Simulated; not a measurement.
Kinetic energies: the exact non-interacting value of the Kohn-Sham orbitals and orbital-free approximations, as 100 (|E| - |E exact|)/|E exact|, negative where the magnitude is too small. Species: He+ 1s1; Cn [Rn] 5f14 6d10 7s2. All-electron calculation, non-relativistic Kohn-Sham, LDA (Slater exchange, Perdew-Wang correlation), spin-polarised, spherical densities, point nucleus. Program: a radial shooting solver on a logarithmic mesh with Libxc functionals. Every spin shell is full or empty, so the densities are truly spherical. Functionals are evaluated on that one density, not self-consistently.

| functional | He+ | Cn |
|---|---|---|
| exact (hartree) | 1.92380 | 40921.3 |
| Thomas-Fermi | -8.60 | -4.13 |
| von Weizsacker | 0.00 | -68.42 |
| TF + vW | +91.40 | +27.45 |
| TF + vW/9 | +2.51 | -0.62 |
| APBEK | +1.88 | +0.05 |
| Perdew 92 | +2.53 | -0.62 |
| Pearson | -2.53 | -0.74 |
| DePristo-Kress | +2.63 | -0.20 |
| Ernzerhof | +6.35 | -0.45 |

Cost: of two timed runs behind this, the shorter needed 0.04 s of wall time and the longer 0.25 s, on one thread (processor not recorded).
